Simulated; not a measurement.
Ionisation ladder of lawrencium, from Lr XLV to Lr LXVI. Each ion is in the ground configuration listed by NIST, and IE = E(next ion) - E(this ion). Calculated with a radial shooting solver on a logarithmic mesh with Libxc functionals: Dirac Kohn-Sham, exchange-only PBE, spin-unpolarised, spherical densities, finite nucleus; open shells fill j = l - 1/2 first; Fermi nuclear charge, rms radius 5.95 fm (estimated from 0.836 A^(1/3) + 0.57 fm).

species	configuration	E (hartree)	IE, Delta-SCF (eV)	<r> HOMO (bohr)	IE, NIST (eV)	kind	error (eV)
Lr XLV	[Kr] 4d10 4f13	-36631.3188	2244.3	0.276	2100	theory	+144.3
Lr XLVI	[Kr] 4d10 4f12	-36548.8414	2324.6	0.274	2190	theory	+134.6
Lr XLVII	[Kr] 4d10 4f11	-36463.4127	2406.0	0.272	2290	theory	+116.0
Lr XLVIII	[Kr] 4d10 4f10	-36374.9946	2488.3	0.270	2380	theory	+108.3
Lr XLIX	[Kr] 4d10 4f9	-36283.5495	2571.7	0.267	2470	theory	+101.7
Lr L	[Kr] 4d10 4f8	-36189.0399	2656.1	0.265	2570	theory	+86.1
Lr LI	[Kr] 4d10 4f7	-36091.4287	2741.5	0.263	2670	theory	+71.5
Lr LII	[Kr] 4d10 4f6	-35990.6791	2856.9	0.257	2780	theory	+76.9
Lr LIII	[Kr] 4d10 4f5	-35885.6884	2945.5	0.255	2860	theory	+85.5
Lr LIV	[Kr] 4d10 4f4	-35777.4446	3035.0	0.253	2960	theory	+75.0
Lr LV	[Kr] 4d10 4f3	-35665.9108	3125.5	0.251	3060	theory	+65.5
Lr LVI	[Kr] 4d10 4f2	-35551.0505	3217.0	0.249	3150	theory	+67.0
Lr LVII	[Kr] 4d10 4f1	-35432.8271	3309.5	0.248	3250	theory	+59.5
Lr LVIII	[Kr] 4d10	-35311.2047	3741.4	0.273	3741	theory	+0.4
Lr LIX	[Kr] 4d9	-35173.7126	3825.8	0.272	3821	theory	+4.8
Lr LX	[Kr] 4d8	-35033.1181	3910.8	0.271	3906	theory	+4.8
Lr LXI	[Kr] 4d7	-34889.4007	3996.3	0.269	3996	theory	+0.3
Lr LXII	[Kr] 4d6	-34742.5399	4082.4	0.268	4082	theory	+0.4
Lr LXIII	[Kr] 4d5	-34592.5158	4169.0	0.267	4165	theory	+4.0
Lr LXIV	[Kr] 4d4	-34439.3087	4364.7	0.258	4360	theory	+4.7
Lr LXV	[Kr] 4d3	-34278.9102	4454.9	0.256	4448	theory	+6.9
Lr LXVI	[Kr] 4d2	-34115.1971	4545.6	0.255	4540	theory	+5.6

Reference values: NIST Atomic Spectra Database (exp. = measured, semi-emp. = semi-empirical, theory = theoretical value adopted there). The ionisation energy per charge of the ion left behind rises most, in proportion, at Lr LVIII ([Kr] 4d10), from 58.062 to 64.506 eV. Spin polarisation and multiplet splitting are left out, so open shells lie too high by an amount that depends on their filling.

Beside tabulated values, note that spin-unpolarised runs miss the spin-polarisation part of the exchange energy of open shells.

Time and hardware: 23 timed runs behind this took 0.09 to 0.11 s of wall time each (median 0.1 s), on one thread (processor not recorded).
